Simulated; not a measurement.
Isolated molecules relaxed with PBE0-D4/def2-TZVP; ΔE leaves out vibrations. CCSD(T)/CBS adds triple-zeta CCSD(T) − MP2 to the extrapolated MP2 energy (def2 sets, frozen cores). This one scheme is used for every species. DFT in def2-TZVPP. For Br outer-core shells are correlated without core-valence functions, which leaves a few kJ/mol of doubt a bond. Scalar relativity is left out up to krypton. One conformer a species, not always the lowest.

`C[Si](F)(Cl)Br` + `N=C=O` → `C[Si](F)(Cl)N=C=O` + HBr  (ligand exchange at the Si–Br bond)

```csv
level,ΔE (kcal/mol)
revPBE-D4,-0.2
PBE,0.3
r2SCAN0,-1.8
RPA@PBE/def2-TZVPP,-3.2
MP2/def2-SVP,-4.0
MP2/def2-TZVPP,-2.4
CCSD/def2-TZVPP,-3.6
MP2/CBS(def2),-0.9
```

Question: What does CCSD(T)/CBS give? (Best estimate.)

Answer: the program gave: -1.7 kcal/mol. The listed levels differ from it by 1.5, 2.0, -0.1, -1.5, -2.3, -0.7, -1.9, 0.8 kcal/mol.

Largest T1 diagnostic among the species: 0.018.

Leaving LDA and LC-ωPBE aside and taking each functional with its dispersion term where it has one, the values, not all of them listed here, spread over 3.9 kcal/mol, from CAM-B3LYP-D4 to PBE-D4. LDA lies −1.2 kcal/mol from PBE without D4. From BLYP to BHLYP (50 % exact exchange), in def2-TZVPP and without D4, ΔE moves by −2.2 kcal/mol.

CCSD(T)/CBS has its own doubt, a few kJ/mol and more with outer-core shells, so smaller differences from it don't rank the levels.

Wall-clock times of runs on species here (2 to 10 atoms): revPBE-D4/def2-TZVPP single point (4 runs), 0.59 to 6 s each on 2 to 4 threads, plus one NVIDIA H100 GPU for one of the runs; PBE0-D4/def2-TZVP vibrational analysis (4 runs), 3.5 s to 2.5 min each on 2 to 4 threads, plus one NVIDIA H100 GPU for one of the runs. The processor was AMD EPYC 7R13 (where recorded). Some hosts and some GPUs were shared, and the program was a development build.
